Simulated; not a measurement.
The input (input.yaml):

```yaml
crystal:
  periodic: [false, false, false]
  atoms:
    - { symbol: O, position_ang: [1.515, 0.7677, 1.6058] }
    - { symbol: Sb, position_ang: [1.5533, -0.0045, -0.2584] }
    - { symbol: Cl, position_ang: [2.8421, -1.8423, 0.5314] }
    - { symbol: O, position_ang: [-0.0884, -1.0182, 0.0427] }
    - { symbol: Si, position_ang: [-1.3811, -0.0916, -0.7241] }
    - { symbol: H, position_ang: [0.8056, 1.5613, 1.5097] }
    - { symbol: H, position_ang: [-1.0687, 0.0575, -2.1386] }
    - { symbol: H, position_ang: [-2.6433, -0.737, -0.5504] }
    - { symbol: H, position_ang: [-1.4461, 1.2608, -0.0351] }
basis:
  gaussian: { orbitals: def2-SVP }
hamiltonian:
  xc: revpbe
  dispersion: d4
relax:
  f_tol: 0.02
  max_steps: 50
```

Command:

```bash
$ dft run input.yaml --threads 2 --pin off --max-ram 3072MiB --backend cpu --events-out ev --progress --plain --runs-dir out
```

Hardware: 2 threads of Arm Neoverse V1, on a shared host.

Roughly how long does this run take, and how much memory?

89 s, with a peak of 0.16 GiB, for 34 ionic steps.
